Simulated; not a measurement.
Reaction (isomerisation): `C=CB(C)Cl` → `CB/C=C/Cl`

Gas-phase electronic energies from the program, PBE0-D4/def2-TZVP geometries. CCSD(T)/CBS is the MP2 limit (def2-TZVPP, def2-QZVPP) plus CCSD(T) − MP2 in def2-TZVPP, frozen cores. DFT in def2-TZVPP. B3LYP here is the variant with VWN-RPA as its local correlation; programs differ in this. Each species was taken in one conformer, which may not be the lowest.

`C=CB(C)Cl`:

```xyz
11

C     1.301    1.592    0.540
C     0.674    0.416    0.594
B    -0.340   -0.088   -0.460
C    -1.067   -1.461   -0.358
Cl   -0.740    0.962   -1.830
H     1.121    2.284   -0.277
H     2.011    1.907    1.299
H     0.896   -0.239    1.436
H    -0.535   -2.178    0.271
H    -2.043   -1.287    0.116
H    -1.278   -1.909   -1.331
```

`CB/C=C/Cl`:

```xyz
11

C    -0.207    1.358    0.789
B     0.164   -0.149    0.952
C     0.247   -1.177   -0.196
C    -0.010   -0.827   -1.456
Cl    0.056   -1.900   -2.792
H    -1.065    1.589    1.431
H     0.609    1.972    1.191
H    -0.431    1.710   -0.219
H     0.407   -0.542    2.061
H     0.515   -2.213   -0.007
H    -0.286    0.178   -1.754
```

Task: Is it downhill or uphill in electronic energy at CCSD(T)/CBS, and by how much? (Best estimate.)

Result: the program gave: Uphill: ΔE = +150.4 kJ/mol.

Task: What do these levels give: PBE-D4, ωB97M-V, B2PLYP, r2SCAN, PBE0, B3LYP, HF/def2-TZVPP, SCS-MP2/def2-TZVPP, CCSD/def2-TZVPP, MP2/def2-QZVPP, SCS-MP2/def2-QZVPP, HF/CBS(def2)? (An estimate is asked.)

Result: The calculation gave: PBE-D4 138.2, ωB97M-V 149.4, B2PLYP 146.1, r2SCAN 144.6, PBE0 143.4, B3LYP 141.7, HF/def2-TZVPP 153.9, SCS-MP2/def2-TZVPP 148.9, CCSD/def2-TZVPP 151.4, MP2/def2-QZVPP 151.6, SCS-MP2/def2-QZVPP 149.0, HF/CBS(def2) 153.0 kJ/mol.

Largest T1 diagnostic among the species: 0.011.

From PBE to PBE0 (25 % exact exchange), in def2-TZVPP and without D4, ΔE moves by +6.5 kJ/mol.

Wall times of runs on species here (11 atoms): PBE-D4/def2-TZVPP single point (2 runs), 1.8 to 2.1 s each; PBE0-D4/def2-TZVPP single point (2 runs), 2 to 2.3 s each; wB97M-V/def2-TZVPP single point (2 runs), 6.5 to 9.5 s each; MP2/def2-QZVPP single point (2 runs), 28 to 30 s each; CCSD(T)/def2-TZVPP single point (2 runs), 71 s to 1.8 min each; PBE0-D4/def2-TZVP vibrational analysis, 2 min. They ran on 4 threads of Arm Neoverse V2 or Intel Xeon Platinum 8581C. The hosts were shared with other jobs. The program was a development build.
